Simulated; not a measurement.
Reactions of C4H10S (`CSC(C)C`).

Program: an electronic-structure code. Geometries: PBE0-D4/def2-TZVP. ΔE: electronic, gas phase. CBS: MP2 limit from def2 TZ/QZ plus the TZ coupled-cluster correction, frozen cores. This one scheme is used for every species. Functionals use def2-TZVPP. Elements past krypton have def2 core potentials. For Br, Hf, Mo outer-core shells are correlated without core-valence functions, which leaves a few kJ/mol of doubt a bond. Scalar relativity is left out up to krypton. Each species was taken in one conformer, which may not be the lowest.

```csv
reaction,PBE0-D4 (kcal/mol),ωB97X-V (kcal/mol),CCSD(T)/CBS(def2) (kcal/mol)
`CSC(C)C` + `[O]=[Mo](=[O])([OH])[F]` → `C[O][Mo](=[O])(=[O])[F]` + `CC(C)S`,8.5,7.8,8.5
`CSC(C)C` + `CCCN` → `CCCCN` + `CC(C)S`,-0.7,-1.2,-1.2
`CSC(C)C` + `CB(O)Br` → `CCB(O)Br` + `CCSC`,5.4,5.3,5.5
`CSC(C)C` + H–F → `CSC(C)F` + CH₄,4.7,2.9,7.1
`CSC(C)C` + `[NH2][Hf]([Cl])([Cl])[Cl]` → `CC(C)[NH][Hf]([Cl])([Cl])[Cl]` + CH₃SH,3.7,3.1,3.2
`CSC(C)C` + `N=CCO` → `COCC=N` + `CCSC`,15.9,14.4,15.8
`CSC(C)C` + `BNC(C)C` → `BN(C(C)C)C(C)C` + CH₃SH,6.4,5.4,5.6
```

Largest T1 diagnostic: 0.025, for `[O]=[Mo](=[O])([OH])[F]`.

Wall-clock times of runs on species here: PBE0-D4/def2-TZVP vibrational analysis (15 runs), 1.2 s to 4.4 min each. They ran on 2 to 5 threads of various AMD EPYC, Arm Neoverse and Intel Xeon processors (where recorded), plus one NVIDIA H100 GPU for one of the runs. Some shared hosts and GPUs; development build.
